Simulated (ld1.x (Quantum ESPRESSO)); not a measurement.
## Configuration tests for polonium (TM)

* Element: polonium (Po)
* Generator: ld1.x (Quantum ESPRESSO) 7.5
* Type: norm-conserving Troullier–Martins (Kleinman–Bylander form)
* Functional: PBE
* Relativity: fully relativistic
* Frozen core: [Xe] 4f14 5d10
* Valence charge: 6
* Reference configuration: 6s2 6p4
* Partial waves: 6p (bound): rc 2.10 bohr; 6s (bound): rc 1.70 bohr
* Local potential: the s channel
* Core correction: none

Open shells are filled in proportion to 2j + 1 (rel_dist='average').

Energies are relative to the spin-unpolarised reference configuration 6s2 6p4; without spin polarisation the order of configurations can differ from experiment.

```
valence configuration  charge  ΔE all-electron (eV)  error AE − PS (meV)
              6s2 6p3      +1                 9.386                 -0.9
              6s2 6p1      +3                52.331                 -9.9
            6s2 6p3.5    +0.5                 3.772                 -0.1
              6s2 6p0      +4                87.214                  +62
              6s0 6p6       0                22.642                  +31
```

Q: What are ΔE and the potential's error for 6s2 6p2?

A: ΔE = 26.583 eV all-electron; the error (AE − PS) is -7.2 meV.

Q: What are ΔE and the potential's error for 6s1 6p5?

A: ΔE = 11.170 eV all-electron; the error (AE − PS) is +6.7 meV.

Cost: the calculation behind this needed 2 s of wall time on one thread (processor not recorded).
